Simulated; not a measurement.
Reactions of `C=C([SiH3])C[SiH3]`.

Computed with an electronic-structure code on PBE0-D4/def2-TZVP structures; ΔE is electronic, products minus reactants. CBS: MP2 limit from def2 TZ/QZ plus the TZ coupled-cluster correction, frozen cores. This one scheme is used for every species, atoms too. Double bonds are as drawn, so ΔE can hold a change between cis and trans. Functionals use def2-TZVPP. Open shells (•) are unrestricted, without spin–orbit coupling. Spin–orbit coupling would lower the free atoms: a little for C, Si. Elements past krypton have def2 core potentials. Bonds to Cd, Sn are less sure, by a few kJ/mol each and by 10 to 20 or more in all where they break to atoms, as the def2 sets lack core-valence functions. One conformer a species, not always the lowest.

```json
{"reaction": "`C=C([SiH3])C[SiH3]` + `BN(B)C` → `BN(C)[SiH3]` + `BC(=C)C[SiH3]`", "CCSD(T)/CBS(def2) (kJ/mol)": "36"}
{"reaction": "`C=C([SiH3])C[SiH3]` + `C#CN` → `NC#C[SiH3]` + `C=C(C)[SiH3]`", "CCSD(T)/CBS(def2) (kJ/mol)": "-50"}
{"reaction": "`C=C([SiH3])C[SiH3]` → `[SiH3]/C=C/C[SiH3]`", "CCSD(T)/CBS(def2) (kJ/mol)": "-7"}
{"reaction": "`C=C([SiH3])C[SiH3]` + `[NH2][Cd][OH]` → `[NH2][Cd][O][SiH3]` + `C=CC[SiH3]`", "CCSD(T)/CBS(def2) (kJ/mol)": "?"}
{"reaction": "`C=C([SiH3])C[SiH3]` → 3 C• + 10 H• + 2 Si•", "CCSD(T)/CBS(def2) (kJ/mol)": "5353"}
{"reaction": "`C=C([SiH3])C[SiH3]` + `[SH][SnH3]` → `[SiH3][S][SnH3]` + `C=CC[SiH3]`", "CCSD(T)/CBS(def2) (kJ/mol)": "?"}
{"reaction": "`C=C([SiH3])C[SiH3]` → `C1C[SiH2][SiH2]C1`", "CCSD(T)/CBS(def2) (kJ/mol)": "?"}
{"reaction": "`C=C([SiH3])C[SiH3]` → `C[SiH2]/C=C/[SiH3]`", "CCSD(T)/CBS(def2) (kJ/mol)": "-39"}
{"reaction": "`C=C([SiH3])C[SiH3]` + `NBS` → `[SiH3]NBS` + `C=C(C)[SiH3]`", "CCSD(T)/CBS(def2) (kJ/mol)": "-49"}
{"reaction": "`C=C([SiH3])C[SiH3]` → `C=C(C)[SiH2][SiH3]`", "CCSD(T)/CBS(def2) (kJ/mol)": "-8"}
```

Task: Fill in the missing values. (Best estimate.)

Result: Computed: `C=C([SiH3])C[SiH3]` + `[NH2][Cd][OH]` → `[NH2][Cd][O][SiH3]` + `C=CC[SiH3]`: -111.4 kJ/mol; `C=C([SiH3])C[SiH3]` + `[SH][SnH3]` → `[SiH3][S][SnH3]` + `C=CC[SiH3]`: -68.6 kJ/mol; `C=C([SiH3])C[SiH3]` → `C1C[SiH2][SiH2]C1`: -93.3 kJ/mol.

Largest T1 diagnostic: 0.016, for `[NH2][Cd][OH]`.

Wall times of runs on species here (6 to 15 atoms): PBE0-D4/def2-TZVPP single point (18 runs), 0.6 to 6 s each on 2 to 4 threads; PBE0-D4/def2-TZVP relaxation (18 runs), 4.1 to 82 s each on 2 to 4 threads; CCSD(T)/def2-TZVPP single point (18 runs), 3.3 s to 20 min each on 2 to 4 threads, plus one NVIDIA H100 GPU for 2 of the runs; PBE0-D4/def2-TZVP vibrational analysis (16 runs), 15 s to 4.9 min each on 2 to 4 threads. They ran on various AMD EPYC, Arm Neoverse and Intel Xeon processors (where recorded). Some hosts and some GPUs were shared, so the times are rough. The program was a development build.
